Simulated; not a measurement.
Task: These are the eigenvalues of the occupied orbitals of an atom or ion with whole-number occupations (eV). Method: scalar-relativistic Kohn-Sham, SCAN, spin-polarised, spherical densities, finite nucleus; meta-GGA in the generalised Kohn-Sham scheme; Fermi nuclear charge, rms radius of each element as measured or else 0.836 A^(1/3) + 0.57 fm; computed with a radial shooting solver on a logarithmic mesh with Libxc functionals.

| orbital | eigenvalue |
|---|---|
| 1s down | -154439.0 |
| 1s up | -154439.0 |
| 2s up | -30694.66 |
| 2s down | -30694.64 |
| 2p up | -24418.70 |
| 2p down | -24418.68 |
| 3s up | -8438.679 |
| 3s down | -8438.423 |
| 3p up | -6734.419 |
| 3p down | -6734.114 |
| 3d up | -5506.029 |
| 3d down | -5505.748 |
| 4s up | -2680.460 |
| 4s down | -2680.271 |
| 4p up | -2123.523 |
| 4p down | -2123.343 |
| 4d up | -1652.301 |
| 4d down | -1652.061 |
| 4f up | -1188.748 |
| 4f down | -1188.366 |
| 5s up | -1015.012 |
| 5s down | -1013.982 |
| 5p up | -827.9364 |
| 5p down | -826.6970 |
| 5d up | -653.0515 |
| 5d down | -651.6085 |
| 6s up | -498.7641 |
| 6s down | -497.5483 |
| 5f up | -482.0661 |

Which element is it, and in what charge state? The configuration may be excited. Open shells, if any, are filled with parallel spins first.

Result: Z = 103, lawrencium, charge +22: Lr22+ in [Hg] 5f1. The list shows which subshells hold electrons but not how many an open one holds; the 1s level, -5675.5 hartree, gives Z - s = 106.5 by -(Z - s)^2/2, which with screening and relativity narrows Z to a few neighbours, and the depths of the outer levels then fix element, charge and occupations together.

The run behind this needed 0.32 s (wall time) on one thread (processor not recorded).
